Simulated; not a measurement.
`C[SiH2][AlH][S][AlH2]`, charge 0, multiplicity 1.

(1) Give a relaxed structure at PBE0-D4/def2-TZVP (the Gaussian-basis code of the program). (Best estimate.)

Results:

(1) The calculation gave: 
```xyz
13

C    -0.7907   -1.8628   -0.4977
Si    0.8112   -0.8822   -0.6361
Al    1.3939    0.4248    1.3639
S     0.7185    2.4879    1.6909
Al   -0.8855    2.6193    0.2266
H    -0.7503   -2.5580    0.3436
H    -1.6419   -1.1955   -0.3536
H    -0.9583   -2.4423   -1.4081
H     0.7549    0.0138   -1.8297
H     1.9346   -1.8369   -0.8872
H     2.3549   -0.1124    2.5073
H    -1.4067    1.3079   -0.4911
H    -1.5345    4.0366   -0.0287
```
This is one stationary point; other conformers may exist.

Wall time of a run on this molecule: PBE0-D4/def2-TZVP vibrational analysis, 4.6 min. It ran on 4 threads of Arm Neoverse V1. Shared host; development build.
